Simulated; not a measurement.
Calculated with an electronic-structure code (gas phase, PBE0-D4/def2-TZVP geometries, no zero-point term in ΔE). CBS: MP2 limit from def2 TZ/QZ plus the TZ coupled-cluster correction, frozen cores. Functionals use def2-TZVPP. def2 core potentials past Kr. For In outer-core shells are correlated without core-valence functions, which leaves a few kJ/mol of doubt a bond. One conformer a species, not always the lowest.

Reaction (formal exchange of groups at the In–S bond): `[SH][In]([SH])[SH]` + `CCC(C)Cl` → `[SH][In]([SH])[Cl]` + `CCC(C)S`

| level | ΔE (kJ/mol) |
| --- | --- |
| PBE-QIDH | -27.6 |
| PBE | -22.7 |

Task: What does CCSD(T)/CBS give? (Best estimate.)

Result: Computed: -27.4 kJ/mol. The listed levels differ from it by -0.2, 4.7 kJ/mol.

Largest T1 diagnostic among the species: 0.014.

From BLYP to BHLYP (50 % exact exchange), in def2-TZVPP and without D4, ΔE moves by −5.8 kJ/mol. At CCSD(T), def2-SVP lies −5.5 kJ/mol from the extrapolated value and def2-TZVPP +0.4 kJ/mol. In def2-TZVPP, CCSD(T) changes the Hartree–Fock value by +5.6 kJ/mol (the triples alone add +1.1 kJ/mol) and MP2 changes it by +5.3 kJ/mol.

CCSD(T)/CBS has its own doubt, a few kJ/mol and more with outer-core shells, so smaller differences from it don't rank the levels.

Wall times of runs on species here (6 to 15 atoms): PBE0-D4/def2-TZVPP single point (4 runs), 2 to 4.4 s each; PBE0-D4/def2-TZVP vibrational analysis (4 runs), 69 s to 4.3 min each. They ran on 2 to 4 threads of various Arm Neoverse and Intel Xeon processors (where recorded). Some hosts were shared, so the times are rough. The program was a development build.
